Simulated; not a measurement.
```yaml
crystal:
  periodic: [false, false, false]
  atoms:
    - {symbol: C, position_ang: [-0.120785, -0.909372, -1.093446]}
    - {symbol: Si, position_ang: [0.420728, 0.167891, 0.305051]}
    - {symbol: Br, position_ang: [2.532382, -0.202827, 0.823116]}
    - {symbol: C, position_ang: [-0.619123, 1.081443, 1.398740]}
    - {symbol: N, position_ang: [-0.165313, 1.832506, 0.458375]}
    - {symbol: H, position_ang: [-0.041074, -1.963929, -0.823777]}
    - {symbol: H, position_ang: [-1.157561, -0.680964, -1.346946]}
    - {symbol: H, position_ang: [0.508896, -0.731881, -1.968011]}
    - {symbol: H, position_ang: [-1.269549, 1.360832, 2.229798]}
basis:
  gaussian: {orbitals: cc-pVTZ, fitting: {mean_field: cc-pVTZ-jkfit}}
hamiltonian: {xc: {name: HF}, pseudopotentials: {relativity: none}}
correlation: {method: rpa}
```

```sh
$ dft run in.yaml --threads 4 --pin off --events-out ev --progress --plain --max-ram 10444MiB
```

Shortened log:

```
Functional definition: HF
685 factors; integrals over basis functions are off by at most 7.0e-1 eV
mean field evaluation 1: about -81466.9742 eV, gradient 3.6e1 eV
mean field evaluation 2: about -81469.2233 eV, gradient 2.1e1 eV
mean field evaluation 4: about -81470.2261 eV, gradient 1.6e0 eV
mean field evaluation 8: about -81470.2354 eV, gradient 2.4e-6 eV
mean field -81470.23542494 eV, -2993.9759293576 hartree, gradient 2.4e-6 eV, S^2 0.000000; 0 other end points of the search recorded, 0 dependent functions left out
17 core orbitals not correlated: weight in the atoms' cores, before any rotation towards them, 1.000 or more for the frozen orbitals, at most 0.000 for the correlated occupied ones
reference -81470.23542494 eV, -2993.9759293576 hartree; 19, 19 occupied and 187, 187 virtual orbitals, 685 factors
Total energy: -81497.30092504 eV, -2994.9705681404 hartree
```

Hardware: 4 threads of an Arm Neoverse V1 on a shared host. Wall time 2.2 s, peak host memory 0.46 GiB.
